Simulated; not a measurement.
`[OH][Ge][Br]` + `CCCC` → `[OH][GeH]` + `CCC(C)Br`  (formal exchange of groups at a Ge–Br bond)

Computed with an electronic-structure code on PBE0-D4/def2-TZVP structures; ΔE is electronic, products minus reactants. CBS: MP2 limit from def2 TZ/QZ plus the TZ coupled-cluster correction, frozen cores. DFT in def2-TZVPP. B3LYP here is the variant with VWN-RPA as its local correlation; programs differ in this. For Br, Ge outer-core shells are correlated without core-valence functions, which leaves a few kJ/mol of doubt a bond. Scalar relativity is left out up to krypton. One conformer a species, not always the lowest.

| level | ΔE (eV) | difference from CCSD(T)/CBS |
| --- | --- | --- |
| LDA (SPW92) | 2.03 | 0.02 |
| r2SCANh-D4 | 2.13 | 0.12 |
| ωB97M-V | 2.07 | 0.06 |
| B2PLYP | 2.11 | 0.10 |
| PBE | 2.12 | 0.11 |
| BLYP | 2.18 | 0.17 |
| B3LYP | 2.18 | 0.17 |
| r2SCAN0 | 2.15 | 0.14 |
| MP2/def2-SVP | 2.05 | 0.04 |
| HF/def2-TZVPP | 2.19 | 0.18 |
| MP2/def2-TZVPP | 2.00 | -0.01 |
| SCS-MP2/def2-TZVPP | 1.99 | -0.02 |
| CCSD/def2-TZVPP | 1.99 | -0.02 |
| CCSD(T)/def2-TZVPP | 1.96 | -0.05 |
| HF/CBS(def2) | 2.18 | 0.17 |
| MP2/CBS(def2) | 2.05 | 0.04 |
| CCSD(T)/CBS | 2.01 | 0 |

Largest T1 diagnostic among the species: 0.016.

Leaving LDA and LC-ωPBE aside and taking each functional with its dispersion term where it has one, the values, not all of them listed here, spread over 0.11 eV, from ωB97X-V to BHLYP-D4. LDA lies −0.09 eV from PBE without D4. The D4 term adds −0.06 eV with B3LYP and −0.03 eV with PBE0; it sums over pairs of atoms, weighted by their polarisabilities, and B3LYP, whose exchange is more repulsive, gets the larger term.

CCSD(T)/CBS has its own doubt, a few kJ/mol and more with outer-core shells, so smaller differences from it don't rank the levels.

Wall times of runs on species here (4 to 14 atoms): PBE0-D4/def2-TZVPP single point (4 runs), 1.1 to 4.4 s each on 2 threads, plus one NVIDIA H100 GPU for one of the runs; PBE0-D4/def2-TZVP vibrational analysis (4 runs), 14 s to 3.1 min each on 2 threads, plus one NVIDIA H100 GPU for one of the runs. The processor was AMD EPYC 7R13 (where recorded). Some hosts and some GPUs were shared with other jobs. The program was a development build.
